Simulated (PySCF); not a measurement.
A series of substituents X on one scaffold: silaethenyl-X. Gas-phase values, no solvent. One relaxed conformer stands for each flexible species; it need not be the lowest. Strings in code marks are SMILES.

Calculation: PySCF with PBE-D3(BJ)/def2-TZVP // PBE0-D3(BJ)/def2-TZVP. All candidates: neutral, multiplicity 1. Delta-SCF ions had no search for a lower state. Excitations are Tamm–Dancoff values on a coarser integration grid. The basis has no diffuse functions, so Rydberg states are missing or too high.

The vertical ionisation energy (Delta-SCF) is 8.76 eV, the HOMO is -5.66 eV and the brightest of the four lowest singlets (TDA) is 5.52 eV.

Say which member has these values.
A. `C=[SiH]SC` (C–Si–S–C torsion 0°)
B. `C=[SiH]C1CC1` (C–Si–C–C torsion 0°)
C. `C=[SiH]Cl`
D. `C=[SiH]OC` (C–Si–O–C torsion 0°)

C, `C=[SiH]Cl`. The others give `C=[SiH]C1CC1` (C–Si–C–C torsion 0°): 8.11 eV, -5.18 eV, 5.35 eV; `C=[SiH]OC` (C–Si–O–C torsion 0°): 8.22 eV, -5.11 eV, 5.60 eV; `C=[SiH]SC` (C–Si–S–C torsion 0°): 7.96 eV, -5.13 eV, 5.06 eV
